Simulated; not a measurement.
The gradient vanishes at this geometry of Al2H4O2.

```xyz
8

Al     2.0192    -0.2977    -0.2134
O     -1.4383    -1.0954     0.8860
O     -1.2154     1.4862    -0.6062
Al    -0.5193     0.0765     0.0549
H      2.9367     0.7491    -0.9757
H      2.7358    -1.5844     0.3780
H     -2.3815    -1.0816     1.0558
H     -2.1373     1.7471    -0.5793
```
Charge 0, spin multiplicity 1.

Task: A frequency calculation with B3LYP (VWN5)/def2-TZVP, restricted follows. What does it show?

Result: First-order saddle, 77i cm⁻¹. Vibrational wavenumbers (cm⁻¹): 77i, 106, 184, 208, 300, 350 (the lowest ones). The lowest imaginary mode moves mainly H5, H6. Stepping along it and relaxing lowers the energy by 0.87 kcal/mol: the bonds are kept (that point against this one: another conformation, H–Al–Al–O torsions 90° against 0/180°), and the point group is then C2v (minimum). Another start of this set ends 38.7 kcal/mol lower than the final point ([OH][AlH][O][AlH2]; Cs).
